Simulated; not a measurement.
Reactions of `CCC(C)C(C)CC`.

Gas-phase electronic energies from the program, PBE0-D4/def2-TZVP geometries. CCSD(T)/CBS adds triple-zeta CCSD(T) − MP2 to the extrapolated MP2 energy (def2 sets, frozen cores). Functionals use def2-TZVPP. B3LYP here is the variant with VWN-RPA as its local correlation; programs differ in this. Elements past krypton have def2 core potentials. For In, Sn outer-core shells are correlated without core-valence functions, which leaves a few kJ/mol of doubt a bond. One conformer a species, not always the lowest.

| reaction | PBE0-D4 (kJ/mol) | B3LYP-D4 (kJ/mol) |
| --- | --- | --- |
| `CC[C@@H](C)[C@H](C)CC` + `CO[Si](N)(F)F` → `CN[Si](F)(F)OC` + `CCCC(C)CC` | 35 | 32 |
| `CC[C@@H](C)[C@H](C)CC` + `O[SiH](S)S` → `CS[SiH](O)S` + `CCCC(C)CC` | 5 | 4 |
| `CC[C@@H](C)[C@H](C)CC` + `CC(=O)CC(C)=O` → `CCC(=O)CC(C)=O` + `CCC(C)C(C)C` | -4 | -5 |
| `CC[C@@H](C)[C@H](C)CC` + `N[Si](O)(F)F` → `CO[Si](N)(F)F` + `CCC(C)C(C)C` | 52 | 45 |
| `CC[C@@H](C)[C@H](C)CC` + `[NH2][Sn][OH]` → `C[O][Sn][NH2]` + `CCC(C)C(C)C` | 51 | 44 |
| `CC[C@@H](C)[C@H](C)CC` + `O=CCO` → `COCC=O` + `CCC(C)C(C)C` | 56 | 48 |
| `CC[C@@H](C)[C@H](C)CC` + `N[SiH](N)Cl` → `CC[Si](N)(N)Cl` + `CCC(C)CC` | -43 | -44 |
| `CC[C@@H](C)[C@H](C)CC` + `[OH][Al]([F])[F]` → `CC[O][Al]([F])[F]` + `CCC(C)CC` | 44 | 37 |
| `CC[C@@H](C)[C@H](C)CC` + `[OH][InH2]` → `CC[O][InH2]` + `CCC(C)CC` | 48 | 42 |
| `CC[C@@H](C)[C@H](C)CC` → `CCC(C)CC(C)C` | -6 | -6 |

Give the CCSD(T)/CBS values in the same order. (Estimate.)

The program gave: 41, 9, -3, 56, 55, 56, -37, 52, 53, -6 kJ/mol.

Largest T1 diagnostic: 0.017, for `[OH][InH2]`.

Wall times of runs on species here (5 to 26 atoms): PBE0-D4/def2-TZVPP single point (22 runs), 0.95 to 12 s each on 2 to 8 threads, plus one NVIDIA H100 GPU for 8 of the runs; PBE0-D4/def2-TZVP vibrational analysis (13 runs), 24 s to 5.3 min each on 2 to 8 threads. They ran on various AMD EPYC and Arm Neoverse processors (where recorded). Some hosts and some GPUs were shared, and the program was a development build.
